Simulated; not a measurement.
The same path of ClH3O3Ti + H2 (10 atoms, charge 0, multiplicity 1) was run twice with different band settings. Lost on the way: Ti1–Cl2, H9–H10. Made: Ti1–H9, Cl2–H10.

Method: RKS B3LYP-D4/def2-SVP.

Relaxed end points:

```xyz
10
Properties=species:S:1:pos:R:3
Ti -0.202 -0.330 -0.129
Cl -0.082 -0.116 2.094
O 1.434 -0.427 -0.824
H 2.001 -1.192 -0.987
O -1.019 1.083 -0.838
H -1.956 1.243 -1.009
O -1.113 -1.814 -0.425
H -1.570 -2.554 -0.010
H 1.872 3.005 1.792
H 1.473 2.367 1.915
```

```xyz
10
Properties=species:S:1:pos:R:3
Ti -0.185 0.384 -0.388
Cl 1.548 -0.647 2.409
O 1.436 -0.132 -0.905
H 2.045 -0.659 -0.365
O -1.014 1.345 -1.634
H -1.950 1.459 -1.843
O -1.199 -0.833 0.407
H -1.002 -1.529 1.048
H 0.186 1.428 0.939
H 0.972 0.446 1.911
```

Common settings: spring 5.0 eV/Å²; optimiser quadratic models (default); start path through a guess of the saddle point; force threshold 0.03 eV/Å; iteration limit 60; end points relaxed.

| run | movable images | climbing image |
| --- | --- | --- |
| 1 | 5 | yes |
| 2 | 6 | no |

(1) What does each run give, and how far can it be trusted?

Answers

(1) Run 1: converged after 27 iterations, highest image 1.517 eV above the first end. A vibrational analysis at the climbing image gives one clearly imaginary mode, 262i cm⁻¹: a first-order saddle point.
Run 2: not converged after 60 iterations, highest image 1.490 eV above the first end. The band didn't meet its force threshold, so its energies are provisional: the largest band force was still 0.15 eV/Å, and over the last iterations the top stayed at 1.49 eV. Inner images lie below an end point, which means an intermediate or an end that isn't the lowest structure nearby.
The orbitals stay closed-shell, which can raise the energy where a bond breaks towards radicals; this wasn't checked here.

Cost: 5 timed runs behind this (1 unconverged or failed) lasted 28 s to 15 min of wall time each (median 98 s), on 4 threads of Arm Neoverse V1. Of these: B3LYP-D4/def2-SVP relaxation (2 runs, 10 atoms), 28 to 55 s each; B3LYP-D4/def2-SVP vibrational analysis, 98 s; B3LYP-D4/def2-SVP path search (10 atoms), 5.7 min. Launch command: `dft run input.yaml --threads 4 --pin off --max-ram 5120MiB --backend cpu --events-out ev --progress --plain --runs-dir out`. Each time covers all that its run computed. The hosts were shared, so the times are rough. The program was a development build.
